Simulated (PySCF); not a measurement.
Ga(H)(OH)2(SH2) (GaH5O2S), SMILES S.[OH][GaH][OH] (of its parts, which are bonded in the computed structure), neutral, multiplicity 1. Atoms are numbered in the order given.

```xyz
9

Ga     0.7041     0.1965    -0.2252
H      1.8526    -0.7985    -0.5576
O      0.6056     1.2656     1.2305
H      1.2988     1.1189     1.8858
O     -0.4118     0.8168    -1.5157
H     -0.7269     1.7081    -1.3145
S     -1.3928    -1.4723     0.5195
H     -1.6623    -0.5164     1.4398
H     -1.8543    -0.7059    -0.5028
```

Coordinates come from a B3LYP-D3(BJ)/def2-SVP optimisation. The structure was generated by enumeration; whether it is a known compound was not checked. One conformer was computed; it need not be the lowest.

Computed with PySCF with C-PCM-ωB97X/def2-SVP.

The values are the electrostatic part of the solvation free energy, E(continuum) − E(gas) at the gas-phase geometry, in a cavity of scaled van der Waals radii (PySCF's table); cavitation and dispersion terms are not included. A continuum can't describe solvent molecules that bind to the metal. In vacuum the orbital gap is 12.74 eV. The dipole moment in vacuum is 1.83 D.

Computed values in water (ε = 78.36), N,N-dimethylformamide (ε = 37.22), acetone (ε = 20.49):
| solvent | ε | ΔG(elec) (kcal/mol) | dipole (D) | gap (eV) |
|---|---|---|---|---|
| water | 78.36 | -9.1 | 2.23 | 12.75 |
| N,N-dimethylformamide | 37.22 | -9.0 | 2.22 | 12.75 |
| acetone | 20.49 | -8.8 | 2.21 | 12.75 |
